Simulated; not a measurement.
Ti+, 21 electrons, occupied as [Ar] 3d2 4s1. Calculated with a radial shooting solver on a logarithmic mesh with Libxc functionals: scalar-relativistic Kohn-Sham, OLYP, spin-polarised, spherical densities, finite nucleus; open shells are filled with parallel spins first; Fermi nuclear charge, rms radius 3.5921 fm.

Radial electron density D(r) = 4 pi r^2 rho(r):

```
   r/bohr * D(r) (the largest magnitude, 27.9, reaches the edge; | marks zero)
 0.003437 | *
 0.004547 |  *
 0.005969 |    *
 0.007834 |       *
  0.01037 |            *
  0.01361 |                  *
  0.01786 |                          *
  0.02363 |                                   *
  0.03102 |                                            *
  0.04071 |                                                  *
  0.05387 |                                                  *
  0.07071 |                                             *
  0.09281 |                                       *
   0.1228 |                                      *
   0.1612 |                                              *
   0.2116 |                                                      *
   0.2799 |                                                  *
   0.3674 |                                *
   0.4823 |                 *
   0.6381 |                *
   0.8376 |                   *
    1.099 |                *
    1.443 |         *
    1.909 |   *
    2.506 | *
     3.29 |*
    4.353 *
    5.713 *
    7.499 *
    9.922 *
```

D(r) has 3 maxima, at r = 0.0482, 0.226, 0.872 bohr, and minima at 0.109, 0.566 bohr, inside which lie 2.13, 10.42 electrons.

The run behind this needed 0.12 s (wall time) on one thread (processor not recorded).
